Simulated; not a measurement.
Born–Oppenheimer molecular dynamics of C₂H₆Si₂ (10 atoms, charge 0, multiplicity 1). It starts from a relaxed structure.

Computed with an electronic-structure code, RKS PBE/def2-SVP.

* ensemble: NVE (velocity Verlet)
* time step: 1 fs
* steps asked: 150
* starting velocities drawn for: 1000 K
* seed: 913677

Frames 5 fs apart, positions in Å.

Velocities at 40 fs (Å/ps):

```
C -1.09 4.89 -1.97
Si -2.47 0.39 0.24
C -0.28 -3.21 0.84
Si 1.11 1.00 2.88
H 32.71 -15.81 -15.98
H 2.27 -12.18 13.89
H -6.51 6.13 3.79
H -8.22 -13.14 21.93
H 3.75 -3.22 -62.94
H 30.16 -20.51 -34.09
```

```xyz
10
Properties=species:S:1:pos:R:3 time_fs=40 energy_less_start_eV=0.517 T=513
C -1.998 1.347 -1.303
Si -0.309 1.261 -1.099
C 0.985 0.324 -0.233
Si 0.380 -1.097 0.964
H -2.998 1.438 -1.899
H 1.585 1.013 0.473
H 1.656 -0.003 -1.011
H -0.568 -2.090 0.298
H -0.359 -0.356 2.049
H 1.647 -1.980 1.374
10
Properties=species:S:1:pos:R:3 time_fs=45 energy_less_start_eV=0.616 T=418
C -1.988 1.364 -1.308
Si -0.333 1.266 -1.102
C 0.987 0.306 -0.209
Si 0.391 -1.098 0.971
H -2.792 1.407 -1.973
H 1.559 0.919 0.465
H 1.694 -0.020 -1.044
H -0.581 -2.110 0.411
H -0.383 -0.326 1.879
H 1.664 -1.965 1.217
10
Properties=species:S:1:pos:R:3 time_fs=50 energy_less_start_eV=0.785 T=260
C -1.951 1.367 -1.301
Si -0.364 1.275 -1.109
C 0.992 0.273 -0.191
Si 0.406 -1.106 0.964
H -2.748 1.483 -2.143
H 1.614 0.954 0.495
H 1.680 -0.046 -0.974
H -0.584 -2.092 0.477
H -0.455 -0.222 2.025
H 1.591 -1.835 1.188
10
Properties=species:S:1:pos:R:3 time_fs=55 energy_less_start_eV=0.464 T=563
C -1.967 1.366 -1.317
Si -0.374 1.279 -1.113
C 0.995 0.259 -0.172
Si 0.406 -1.101 0.958
H -2.596 1.624 -2.100
H 1.587 0.947 0.431
H 1.710 -0.128 -0.957
H -0.623 -2.098 0.451
H -0.287 -0.342 2.096
H 1.752 -1.839 1.366
10
Properties=species:S:1:pos:R:3 time_fs=60 energy_less_start_eV=0.455 T=573
C -2.006 1.360 -1.333
Si -0.360 1.278 -1.110
C 0.990 0.256 -0.178
Si 0.406 -1.100 0.960
H -2.680 1.857 -2.169
H 1.595 1.002 0.418
H 1.674 -0.188 -0.922
H -0.594 -2.066 0.383
H -0.055 -0.540 2.188
H 1.724 -1.785 1.541
10
Properties=species:S:1:pos:R:3 time_fs=65 energy_less_start_eV=0.697 T=345
C -2.055 1.363 -1.373
Si -0.341 1.273 -1.106
C 0.981 0.272 -0.193
Si 0.415 -1.108 0.966
H -2.649 1.980 -1.973
H 1.583 1.000 0.385
H 1.641 -0.230 -0.940
H -0.527 -2.025 0.295
H -0.003 -0.612 2.444
H 1.538 -1.721 1.567
10
Properties=species:S:1:pos:R:3 time_fs=70 energy_less_start_eV=0.516 T=512
C -2.049 1.355 -1.397
Si -0.339 1.269 -1.104
C 0.966 0.289 -0.210
Si 0.418 -1.107 0.987
H -2.761 2.190 -1.864
H 1.612 0.997 0.354
H 1.611 -0.221 -0.974
H -0.502 -2.025 0.202
H -0.058 -0.671 2.400
H 1.645 -1.879 1.546
10
Properties=species:S:1:pos:R:3 time_fs=75 energy_less_start_eV=0.456 T=575
C -2.014 1.365 -1.422
Si -0.357 1.270 -1.108
C 0.957 0.294 -0.221
Si 0.424 -1.110 1.014
H -2.687 2.132 -1.641
H 1.649 1.012 0.309
H 1.577 -0.178 -0.997
H -0.467 -2.002 0.184
H -0.217 -0.679 2.193
H 1.724 -2.017 1.385
10
Properties=species:S:1:pos:R:3 time_fs=80 energy_less_start_eV=0.670 T=367
C -1.948 1.365 -1.434
Si -0.385 1.273 -1.112
C 0.955 0.293 -0.217
Si 0.442 -1.122 1.028
H -2.781 2.178 -1.510
H 1.636 1.022 0.228
H 1.580 -0.179 -1.044
H -0.448 -1.981 0.213
H -0.491 -0.569 2.202
H 1.589 -1.964 1.172
10
Properties=species:S:1:pos:R:3 time_fs=85 energy_less_start_eV=0.724 T=313
C -1.938 1.386 -1.448
Si -0.393 1.276 -1.109
C 0.956 0.279 -0.220
Si 0.446 -1.123 1.034
H -2.748 2.024 -1.463
H 1.647 1.090 0.206
H 1.539 -0.186 -1.010
H -0.502 -2.005 0.224
H -0.524 -0.547 2.105
H 1.667 -1.996 1.136
10
Properties=species:S:1:pos:R:3 time_fs=90 energy_less_start_eV=0.649 T=392
C -1.964 1.400 -1.461
Si -0.378 1.276 -1.099
C 0.959 0.274 -0.218
Si 0.440 -1.120 1.028
H -2.961 2.003 -1.532
H 1.587 1.048 0.184
H 1.567 -0.258 -1.030
H -0.522 -2.010 0.266
H -0.358 -0.581 2.042
H 1.782 -2.006 1.282
10
Properties=species:S:1:pos:R:3 time_fs=95 energy_less_start_eV=0.424 T=603
C -2.019 1.419 -1.468
Si -0.359 1.277 -1.086
C 0.960 0.252 -0.229
Si 0.443 -1.124 1.005
H -2.942 1.880 -1.670
H 1.638 1.052 0.256
H 1.554 -0.257 -0.972
H -0.497 -2.025 0.316
H -0.273 -0.504 2.298
H 1.636 -1.824 1.482
```

Of the whole run (150 fs, mean temperature of the second half 486 K): The conserved energy stayed within 2.2 meV per atom of its start (net change 0.69 meV per atom), so the integration is sound. Over the second half the temperature averaged 0.49 of the 1000 K drawn at the start: a run that starts near a minimum puts about half its kinetic energy into the potential. A run of 0.15 ps of so small a system gives no equilibrium averages.

Time of the run: 5.8 min on 2 threads of Arm Neoverse N1, on a shared host, peak memory 0.12 GiB.
